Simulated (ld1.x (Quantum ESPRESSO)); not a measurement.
Logarithmic derivatives: potassium, TM

```json
{
  "Element": "potassium",
  "Generator": "ld1.x (Quantum ESPRESSO) 7.5",
  "Type": "norm-conserving Troullier–Martins (Kleinman–Bylander form)",
  "Functional": "PBE",
  "Relativity": "scalar-relativistic",
  "Frozen core": "[Ne]",
  "Valence charge": "9",
  "Reference configuration": "3s2 3p6 3d0 4s0.75 4p0 (charge +0.25)",
  "Partial waves": "3s (bound): rc 1.70 bohr; 3d (bound, empty): rc 4.20 bohr; 3p (bound): rc 1.75 bohr",
  "Local potential": "the p channel",
  "Core correction": "a·sin(br)/r model core, default radius (core density twice the valence density)"
}
```

Occupied shells without a wave of their own: 4s. They enter only through the test configuration that unscreens the potential, and ld1.x also counts them in the model core charge.

The phase is arctan(r·u′/u) with u = r·R(r), unwrapped; energies in Ry, scanned from -5 to 5 Ry. A pole is an energy at which the radial function vanishes at the test radius. The pseudo phase is shifted by a multiple of π to meet the all-electron one at the reference energy, and phase errors are pseudo minus all-electron; the curves can meet again beyond the range given. Levels narrower than the energy grid can be missing from the lists of poles.

Question: For each channel, where are the poles, and over which energies does the pseudopotential scatter like the atom?

Answer:

```tsv
channel	radius (bohr)	reference energy (Ry)	poles, all-electron	poles, pseudo	unbroken range about the reference energy with phases within 0.05 rad	phase error 1 Ry above the reference energy (rad)
s	4.54	-2.70	0.30, 2.89	0.27, 2.72	below -0.3	-0.000
p	4.54	-1.48	-1.47, 0.73, 3.39	-1.47, 0.72, 3.34	below 1.7	-0.000
d	4.54	-0.04	0.18, 1.57, 4.15	0.19, 2.03, 4.70	below 0.4	+0.431
```

ld1.x takes every shell without a wave as core, so the model core holds the 4s electrons as well and exchange and correlation see them twice. This cancels in the reference configuration, but the file is broken for other ones, and its errors say nothing about a proper core correction.

Phases in the d channel:

| E (Ry) | all-electron | pseudo |
| --- | --- | --- |
| -5.00 | 1.472 | 1.472 |
| -4.74 | 1.469 | 1.469 |
| -4.48 | 1.466 | 1.466 |
| -4.22 | 1.463 | 1.463 |
| -3.96 | 1.459 | 1.459 |
| -3.70 | 1.456 | 1.456 |
| -3.44 | 1.451 | 1.451 |
| -3.18 | 1.446 | 1.446 |
| -2.92 | 1.441 | 1.441 |
| -2.66 | 1.435 | 1.435 |
| -2.40 | 1.427 | 1.427 |
| -2.14 | 1.419 | 1.419 |
| -1.88 | 1.408 | 1.408 |
| -1.62 | 1.396 | 1.396 |
| -1.36 | 1.379 | 1.379 |
| -1.10 | 1.357 | 1.357 |
| -0.84 | 1.325 | 1.325 |
| -0.58 | 1.272 | 1.273 |
| -0.32 | 1.154 | 1.156 |
| -0.06 | 0.417 | 0.417 |
| 0.20 | -1.610 | -1.588 |
| 0.46 | -1.988 | -1.895 |
| 0.72 | -3.276 | -2.487 |
| 0.98 | -4.382 | -4.004 |
| 1.24 | -4.596 | -4.448 |
| 1.50 | -4.692 | -4.588 |
| 1.76 | -4.760 | -4.661 |
| 2.02 | -4.830 | -4.710 |
| 2.28 | -4.938 | -4.752 |
| 2.54 | -5.252 | -4.795 |
| 2.80 | -6.918 | -4.851 |
| 3.06 | -7.569 | -4.952 |
| 3.32 | -7.712 | -5.287 |
| 3.58 | -7.777 | -7.085 |
| 3.84 | -7.817 | -7.620 |
| 4.10 | -7.849 | -7.744 |
| 4.36 | -7.876 | -7.803 |
| 4.62 | -7.905 | -7.843 |
| 4.88 | -7.939 | -7.878 |

Cost: the run behind this needed 2.5 s of wall time on one thread (processor not recorded).
